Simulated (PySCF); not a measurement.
Vertical excitation energies

C4H5Cl2N.
Structure used (GFN2-xTB), in Å, numbered top down from 1:
```xyz
12
C4H5Cl2N angstrom
N     -2.411    1.121   -0.984
C     -1.745    0.266   -0.623
C     -0.896   -0.801   -0.155
C      0.249   -0.261    0.711
C      1.158    0.663   -0.083
Cl     1.964   -0.225   -1.401
Cl     2.396    1.366    0.986
H     -1.506   -1.495    0.430
H     -0.494   -1.333   -1.022
H     -0.156    0.304    1.554
H      0.834   -1.095    1.101
H      0.610    1.490   -0.540
```

The calculation used TDDFT PBE0/def2-SVPD, vertical, gas phase, core orbitals frozen in the response in PySCF.

Question: List the vertical singlet excitations with oscillator strengths and describe the spectrum.

Answer: 

```tsv
state	E (eV)	ν̃ (cm⁻¹)	f	main configurations (H = HOMO, L = LUMO)
S1	6.99	56370	0.0016	H→L (61%), H-1→L (32%)
S2	7.07	57000	0.021	H-1→L (60%), H→L (31%)
S3	7.40	59720	0.0005	H-2→L (63%), H→L+1 (13%), H-1→L+1 (12%)
S4	7.58	61100	0.0056	H→L+1 (40%), H-1→L+1 (21%), H-3→L (15%)
S5	7.76	62560	0.0001	H-1→L+1 (37%), H-2→L (27%), H→L+1 (15%)
S6	7.84	63250	0.0006	H-3→L (22%), H-4→L+2 (14%), H→L+1 (11%)
S7	7.94	64010	0.0001	H-3→L (36%), H-4→L (22%), H-1→L+1 (13%)
S8	8.11	65420	0.014	H→L+2 (30%), H-3→L+3 (11%), H-1→L+2 (9%)
```

Triplets, Tamm–Dancoff:

```csv
state,E (eV),λ (nm),"main configurations (H = HOMO, L = LUMO)"
T1,6.29,197.1,"H→L (68%), H-1→L (19%)"
T2,6.37,194.6,"H-1→L (63%), H→L (16%)"
T3,6.47,191.7,"H-4→L+3 (15%), H-5→L+2 (11%), H-5→L+3 (9%)"
```

The lowest singlet comes at 177 nm (674 kJ/mol) in the vacuum ultraviolet; it is very weak; its leading configuration is HOMO→LUMO (61%). The most intense listed level is S2 at 7.07 eV (175 nm, f = 0.021), 0.08 eV above S1. Löwdin shares by element: HOMO chlorine 84%, carbon 6% or more; LUMO chlorine 59%, carbon 23% or more (atoms not listed hold the other 17%). Of the 8 states listed, 2 reach f = 0.01 and 2 stay under 0.0005. The oscillator strengths of these states sum to 0.043; summed over the whole spectrum of an exact calculation they would give the number of electrons, 70 (Thomas–Reiche–Kuhn). Weighted by f, the mean energy of these states is 7.48 eV. Only the lowest 8 singlets were computed, as vertical energies without vibronic structure.

The run took 55 s on one thread, Arm Neoverse N1, shared host.

One conformer stands for the species.
